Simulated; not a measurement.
The same path of CH₇BClN (11 atoms, charge 0, multiplicity 1) was run twice with different band settings. Lost on the way: B1–H2, N5–H11. Made: H2–H11.

Method: RKS PBE-D4/6-31G*.

Relaxed end points:

```xyz
11
Properties=species:S:1:pos:R:3
B 0.087 -0.289 0.108
H 0.403 0.576 0.900
H 1.000 -0.799 -0.510
Cl -1.315 0.255 -1.015
N -0.585 -1.488 0.992
H -0.937 -2.203 0.339
C 0.339 -2.095 1.987
H 1.205 -2.502 1.445
H 0.687 -1.299 2.660
H -0.158 -2.891 2.563
H -1.420 -1.105 1.459
```

```xyz
11
Properties=species:S:1:pos:R:3
B 0.283 -0.835 -0.445
H -1.677 0.475 2.785
H 1.416 -0.433 -0.425
Cl -0.802 -0.318 -1.767
N -0.202 -1.692 0.544
H -1.170 -2.018 0.491
C 0.555 -2.210 1.678
H 0.611 -3.313 1.654
H 1.579 -1.809 1.637
H 0.100 -1.904 2.637
H -1.388 0.216 2.141
```

Common settings: movable images 7; climbing image yes; spring 5.0 eV/Å²; optimiser quadratic models (default); force threshold 0.05 eV/Å; iteration limit 60; end points relaxed.

| run | start path |
| --- | --- |
| 1 | through a guess of the saddle point |
| 2 | straight line |

Task: What does each run give, and how far can it be trusted?

Result: Run 1: converged after 40 iterations, highest image 1.848 eV above the first end. The profile has 3 maxima (images 1, 3, 5) with wells between them (images 2, 4): this band takes more than one step, which may be the mechanism or a detour left from its start path. Neighbouring images differ by up to 1.8 eV, so the band resolves the path poorly. A vibrational analysis at the climbing image gives one clearly imaginary mode, 1221i cm⁻¹: a first-order saddle point.
Run 2: converged after 26 iterations, highest image 1.848 eV above the first end. The profile has 2 maxima (images 1, 3) with wells between them (image 2): this band takes more than one step, which may be the mechanism or a detour left from its start path. Neighbouring images differ by up to 1.8 eV, so the band resolves the path poorly. Another band between the same ends (7 images) ends at a top of the same energy, where a vibrational analysis finds 1 clearly imaginary mode.
The orbitals stay closed-shell, which can raise the energy where a bond breaks towards radicals; this wasn't checked here.

Wall-clock times: PBE-D4/6-31G* relaxation (2 runs, 11 atoms), 46 to 74 s each; PBE-D4/6-31G* vibrational analysis, 1.8 min; PBE-D4/6-31G* path search (2 runs, 11 atoms), 8.2 to 13 min each. They ran on one thread of Arm Neoverse V1. Launch command: `dft run input.yaml --threads 1 --pin off --max-ram 2048MiB --backend cpu --events-out ev --progress --plain --runs-dir out`. Each time covers all that its run computed. The hosts were shared, so the times are rough. The program was a development build.
